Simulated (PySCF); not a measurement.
Species: Si(OMe)2H2, `O(C)[SiH2]OC`. The columns A, B, C and D hold Mulliken, IAO, Hirshfeld and ESP-fitted charges (e) of one PBE0/pcSseg-1 density (PySCF), in a shuffled order. Coordinates in Å (PBE0-D3(BJ)/def2-SVP); the density's dipole moment is (-1.30, -0.04, -0.93) D.

```csv
atom,x,y,z,A,B,C,D
Si1,-0.280,0.031,-0.199,+0.775,+0.444,+0.966,+1.207
O2,-0.215,0.037,1.449,-0.421,-0.230,-0.629,-0.630
C3,-1.321,0.017,2.303,-0.035,-0.030,-0.023,-0.191
H4,-1.954,0.916,2.187,+0.063,+0.040,+0.100,+0.124
H5,-0.964,-0.009,3.344,+0.092,+0.050,+0.123,+0.153
H6,-1.958,-0.873,2.143,+0.061,+0.040,+0.099,+0.123
O7,1.296,-0.024,-0.680,-0.413,-0.230,-0.629,-0.630
C8,1.745,-0.056,-2.002,-0.050,-0.030,-0.022,-0.190
H9,1.373,-0.942,-2.549,+0.065,+0.040,+0.099,+0.124
H10,2.844,-0.098,-2.001,+0.096,+0.050,+0.123,+0.154
H11,1.443,0.845,-2.569,+0.066,+0.040,+0.100,+0.124
H12,-0.946,1.272,-0.709,-0.150,-0.092,-0.152,-0.184
H13,-1.031,-1.167,-0.694,-0.149,-0.092,-0.155,-0.184
```

Task: Which column most likely holds the ESP-fitted charges?

Result: A. Σ q r misses the density's dipole by 0.07 D (A), 0.69 D (B), 1.55 D (C), 1.84 D (D). Charges fitted to the outside potential are the only set here that is tied to the molecule's multipoles.

Task: And the Hirshfeld charges?

Result: B. The mean sizes are 0.108 e (B), 0.187 e (A), 0.248 e (C), 0.309 e (D), and Hirshfeld charges are commonly the smallest of these schemes.

As computed, A = ESP-fitted, B = Hirshfeld, C = Mulliken, D = IAO. Hydrogens on carbon: ESP-fitted +0.06 to +0.10, Hirshfeld +0.04 to +0.05, Mulliken +0.10 to +0.12, IAO +0.12 to +0.15 e.

The ESP scheme is a least-squares fit of atom-centred charges to the potential on four shells outside the van der Waals surface, with the total charge fixed. The Hirshfeld scheme weights the molecular density at each point by an atom's share of the summed free-atom densities.

One conformer (not necessarily the lowest) at the PBE0-D3(BJ)/def2-SVP geometry, without solvent, vibrations or thermal averaging.

The PBE0/pcSseg-1 NMR shielding run behind this (13 atoms in its input) took 15 s of wall time on one thread of Arm Neoverse V1, with a peak memory of 0.64 GiB. The host was shared, so the time is rough.
